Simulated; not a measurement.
Born–Oppenheimer molecular dynamics of C2H9AlO (13 atoms, charge 0, multiplicity 1). It starts from a rough guess of a transition structure, not a stationary point.

Computed with UKS B3LYP-D4/6-31G.

* ensemble: NVE (velocity Verlet)
* time step: 0.5 fs
* steps asked: 150
* starting velocities drawn for: 300 K
* seed: 450263

Frames 1 fs apart, positions in Å, forces in eV/Å.

Velocities at 45 fs (Å/ps):

```
Al 7.87 -7.87 -5.04
H 4.15 10.53 -15.88
C -5.30 2.93 1.29
C -1.78 4.14 0.85
H 41.76 24.94 5.61
O -4.80 7.93 2.72
H -22.45 -8.71 20.63
H -14.84 13.38 -19.13
H 0.32 2.60 16.83
H -25.20 -12.88 -16.24
H 19.48 -0.23 53.57
H -30.63 -13.33 1.11
H -22.83 -15.60 19.53
```

```xyz
13
Properties=species:S:1:pos:R:3:forces:R:3 time_fs=45 energy_less_start_eV=-0.492 T=647
Al 0.207 -0.110 -0.157 0.91 -0.98 -0.43
H 1.638 -0.489 -1.101 -0.94 0.58 0.45
C 0.661 -0.886 1.701 -1.96 -0.59 -1.09
C -1.500 -0.483 -1.193 0.59 -2.06 0.56
H 1.084 2.476 0.176 -1.02 -1.20 -0.52
O 0.259 1.892 0.127 2.92 0.46 -1.09
H 1.699 -1.106 1.685 1.31 -0.16 0.04
H 0.404 -0.399 2.627 -0.17 0.50 0.45
H 0.125 -1.876 1.726 0.35 0.56 0.01
H -1.439 -1.620 -1.340 0.13 1.02 0.20
H -2.489 -0.374 -0.766 -0.32 0.49 0.43
H -1.522 -0.118 -2.202 0.14 0.66 -0.68
H -0.319 2.192 0.792 -1.96 0.72 1.68
13
Properties=species:S:1:pos:R:3:forces:R:3 time_fs=46 energy_less_start_eV=-0.458 T=623
Al 0.215 -0.117 -0.162 0.89 -0.88 -0.51
H 1.637 -0.476 -1.115 -0.89 0.54 0.46
C 0.655 -0.884 1.702 -2.06 -0.61 -1.26
C -1.502 -0.479 -1.192 0.48 -2.39 0.66
H 1.119 2.494 0.179 -2.21 -1.76 -0.36
O 0.256 1.900 0.130 2.85 1.28 -0.15
H 1.683 -1.116 1.705 1.62 -0.14 0.04
H 0.388 -0.383 2.611 -0.21 0.62 0.65
H 0.127 -1.871 1.743 0.19 0.45 -0.03
H -1.463 -1.628 -1.355 0.20 1.24 0.33
H -2.471 -0.372 -0.710 -0.21 0.50 0.23
H -1.552 -0.128 -2.204 0.07 0.78 -0.63
H -0.350 2.180 0.818 -0.71 0.37 0.57
13
Properties=species:S:1:pos:R:3:forces:R:3 time_fs=47 energy_less_start_eV=-0.480 T=638
Al 0.223 -0.126 -0.168 0.80 -0.74 -0.56
H 1.629 -0.458 -1.124 -0.78 0.50 0.44
C 0.647 -0.882 1.702 -1.51 -0.46 -1.15
C -1.503 -0.478 -1.190 0.18 -2.28 0.58
H 1.134 2.496 0.179 -2.58 -1.78 -0.18
O 0.253 1.909 0.132 1.85 1.54 0.93
H 1.683 -1.127 1.727 1.25 0.02 0.04
H 0.370 -0.361 2.600 -0.16 0.57 0.56
H 0.131 -1.862 1.759 -0.03 0.19 -0.04
H -1.486 -1.624 -1.367 0.25 1.19 0.41
H -2.455 -0.365 -0.653 0.05 0.46 -0.08
H -1.581 -0.131 -2.212 0.03 0.77 -0.24
H -0.388 2.171 0.850 0.65 0.01 -0.70
13
Properties=species:S:1:pos:R:3:forces:R:3 time_fs=48 energy_less_start_eV=-0.548 T=686
Al 0.232 -0.135 -0.173 0.62 -0.56 -0.57
H 1.613 -0.435 -1.129 -0.60 0.44 0.36
C 0.639 -0.880 1.700 -0.60 -0.17 -0.80
C -1.504 -0.479 -1.188 -0.14 -1.81 0.43
H 1.124 2.481 0.177 -2.19 -1.33 -0.01
O 0.252 1.919 0.135 0.57 1.15 1.58
H 1.694 -1.137 1.748 0.44 0.28 0.02
H 0.351 -0.334 2.595 -0.03 0.36 0.23
H 0.134 -1.851 1.775 -0.27 -0.14 -0.03
H -1.506 -1.608 -1.376 0.27 0.85 0.43
H -2.439 -0.354 -0.596 0.33 0.40 -0.44
H -1.610 -0.126 -2.223 0.04 0.68 0.31
H -0.419 2.162 0.875 1.55 -0.14 -1.52
13
Properties=species:S:1:pos:R:3:forces:R:3 time_fs=49 energy_less_start_eV=-0.614 T=731
Al 0.241 -0.143 -0.179 0.37 -0.38 -0.54
H 1.591 -0.407 -1.131 -0.35 0.37 0.24
C 0.629 -0.878 1.699 0.28 0.17 -0.34
C -1.505 -0.480 -1.186 -0.39 -1.03 0.35
H 1.094 2.454 0.176 -0.89 -0.36 0.14
O 0.252 1.929 0.139 -1.07 0.06 1.71
H 1.709 -1.145 1.770 -0.39 0.52 -0.03
H 0.332 -0.303 2.592 0.14 0.06 -0.18
H 0.135 -1.841 1.791 -0.47 -0.43 0.00
H -1.524 -1.585 -1.380 0.25 0.26 0.37
H -2.419 -0.339 -0.543 0.52 0.31 -0.75
H -1.639 -0.115 -2.230 0.08 0.56 0.83
H -0.436 2.152 0.887 1.91 -0.12 -1.80
13
Properties=species:S:1:pos:R:3:forces:R:3 time_fs=50 energy_less_start_eV=-0.595 T=717
Al 0.250 -0.152 -0.185 0.03 -0.22 -0.46
H 1.565 -0.376 -1.130 -0.03 0.29 0.07
C 0.620 -0.876 1.697 0.85 0.41 0.08
C -1.506 -0.483 -1.183 -0.47 -0.06 0.39
H 1.056 2.423 0.175 1.37 1.09 0.26
O 0.250 1.940 0.144 -3.11 -1.62 1.35
H 1.721 -1.148 1.791 -0.99 0.68 -0.10
H 0.314 -0.272 2.587 0.27 -0.23 -0.53
H 0.131 -1.835 1.807 -0.55 -0.54 0.02
H -1.539 -1.559 -1.380 0.20 -0.52 0.26
H -2.394 -0.321 -0.498 0.57 0.22 -0.95
H -1.666 -0.098 -2.229 0.16 0.45 1.17
H -0.436 2.141 0.881 1.72 0.04 -1.55
13
Properties=species:S:1:pos:R:3:forces:R:3 time_fs=51 energy_less_start_eV=-0.516 T=664
Al 0.259 -0.161 -0.191 -0.36 -0.08 -0.33
H 1.540 -0.343 -1.129 0.33 0.22 -0.14
C 0.611 -0.874 1.695 1.04 0.44 0.36
C -1.508 -0.486 -1.180 -0.38 0.83 0.53
H 1.031 2.403 0.177 3.35 2.24 0.31
O 0.247 1.949 0.149 -4.22 -3.11 0.39
H 1.723 -1.145 1.812 -1.28 0.73 -0.16
H 0.298 -0.243 2.577 0.34 -0.43 -0.73
H 0.122 -1.834 1.823 -0.50 -0.41 0.02
H -1.552 -1.539 -1.378 0.11 -1.25 0.11
H -2.365 -0.300 -0.461 0.47 0.13 -1.01
H -1.693 -0.077 -2.218 0.23 0.36 1.27
H -0.419 2.131 0.861 0.85 0.33 -0.63
13
Properties=species:S:1:pos:R:3:forces:R:3 time_fs=52 energy_less_start_eV=-0.531 T=673
Al 0.268 -0.170 -0.197 -0.76 0.02 -0.16
H 1.518 -0.307 -1.129 0.71 0.16 -0.36
C 0.604 -0.872 1.693 0.91 0.25 0.47
C -1.510 -0.488 -1.177 -0.13 1.29 0.68
H 1.036 2.403 0.181 2.92 1.94 0.27
O 0.241 1.957 0.155 -2.23 -3.29 -1.21
H 1.714 -1.134 1.830 -1.25 0.67 -0.21
H 0.286 -0.218 2.560 0.33 -0.50 -0.75
H 0.109 -1.837 1.839 -0.34 -0.10 -0.03
H -1.565 -1.530 -1.375 0.02 -1.58 0.01
H -2.330 -0.279 -0.434 0.23 0.05 -0.90
H -1.717 -0.053 -2.195 0.29 0.30 1.14
H -0.394 2.123 0.835 -0.70 0.77 1.03
13
Properties=species:S:1:pos:R:3:forces:R:3 time_fs=53 energy_less_start_eV=-0.582 T=709
Al 0.276 -0.179 -0.203 -1.10 0.10 0.01
H 1.502 -0.270 -1.132 1.02 0.12 -0.55
C 0.597 -0.869 1.692 0.50 -0.04 0.40
C -1.513 -0.489 -1.173 0.24 1.08 0.78
H 1.069 2.421 0.189 0.60 0.62 0.21
O 0.234 1.963 0.161 1.55 -2.41 -2.77
H 1.692 -1.117 1.847 -0.90 0.52 -0.21
H 0.277 -0.198 2.537 0.23 -0.44 -0.60
H 0.092 -1.841 1.855 -0.14 0.27 -0.09
H -1.577 -1.536 -1.372 -0.06 -1.30 0.01
H -2.294 -0.257 -0.416 -0.10 -0.01 -0.62
H -1.738 -0.026 -2.160 0.32 0.29 0.79
H -0.376 2.124 0.819 -2.16 1.19 2.65
13
Properties=species:S:1:pos:R:3:forces:R:3 time_fs=54 energy_less_start_eV=-0.621 T=737
Al 0.285 -0.189 -0.209 -1.30 0.17 0.11
H 1.496 -0.231 -1.141 1.18 0.11 -0.64
C 0.590 -0.866 1.691 -0.12 -0.32 0.14
C -1.515 -0.489 -1.168 0.66 0.34 0.85
H 1.107 2.446 0.198 -1.43 -0.49 0.17
O 0.228 1.967 0.164 3.45 -1.33 -2.74
H 1.662 -1.096 1.862 -0.25 0.29 -0.16
H 0.270 -0.181 2.507 0.06 -0.23 -0.31
H 0.074 -1.842 1.871 0.05 0.57 -0.16
H -1.590 -1.554 -1.369 -0.10 -0.55 0.07
H -2.258 -0.235 -0.403 -0.48 -0.05 -0.22
H -1.756 0.004 -2.119 0.32 0.31 0.27
H -0.378 2.135 0.828 -2.05 1.20 2.63
13
Properties=species:S:1:pos:R:3:forces:R:3 time_fs=55 energy_less_start_eV=-0.643 T=751
Al 0.292 -0.197 -0.215 -1.32 0.22 0.11
H 1.501 -0.191 -1.156 1.16 0.10 -0.60
C 0.583 -0.864 1.690 -0.81 -0.52 -0.28
C -1.516 -0.489 -1.163 1.02 -0.51 0.91
H 1.132 2.466 0.209 -2.42 -1.05 0.14
O 0.224 1.970 0.166 2.87 -0.34 -1.07
H 1.630 -1.071 1.876 0.58 0.02 -0.06
H 0.263 -0.167 2.475 -0.16 0.07 0.04
H 0.056 -1.838 1.884 0.18 0.72 -0.21
H -1.603 -1.577 -1.365 -0.12 0.31 0.14
H -2.228 -0.214 -0.393 -0.79 -0.10 0.19
H -1.771 0.037 -2.074 0.29 0.33 -0.27
H -0.399 2.158 0.860 -0.48 0.74 0.97
13
Properties=species:S:1:pos:R:3:forces:R:3 time_fs=56 energy_less_start_eV=-0.592 T=717
Al 0.300 -0.206 -0.222 -1.17 0.27 -0.01
H 1.518 -0.151 -1.176 0.95 0.09 -0.42
C 0.576 -0.862 1.689 -1.32 -0.58 -0.70
C -1.517 -0.490 -1.157 1.18 -1.08 0.97
H 1.134 2.476 0.221 -2.54 -1.16 0.09
O 0.222 1.974 0.167 1.48 0.33 0.69
H 1.604 -1.047 1.889 1.31 -0.22 0.05
H 0.255 -0.152 2.443 -0.37 0.37 0.36
H 0.040 -1.827 1.896 0.23 0.69 -0.22
H -1.618 -1.597 -1.359 -0.13 1.00 0.17
H -2.204 -0.194 -0.381 -0.93 -0.17 0.46
H -1.784 0.074 -2.032 0.28 0.30 -0.66
H -0.424 2.187 0.902 1.04 0.16 -0.77
```

Of the whole run (75 fs, mean temperature of the second half 632 K): The conserved energy stayed within 0.38 meV per atom of its start (net change 0.062 meV per atom), so the integration is sound. The kinetic energy rose, since the run started high on the potential surface and went downhill. It ends in pieces (C2H7Al + H2O), so much of that is their flight and rotation, not heat. A run of 0.075 ps of so small a system gives no equilibrium averages. The orbitals were unrestricted but ended closed-shell. Limits of this set-up: no polarisation functions.

Time of the run: 10 min on 1 thread of Arm Neoverse V2 (shared host), peak memory 0.18 GiB.
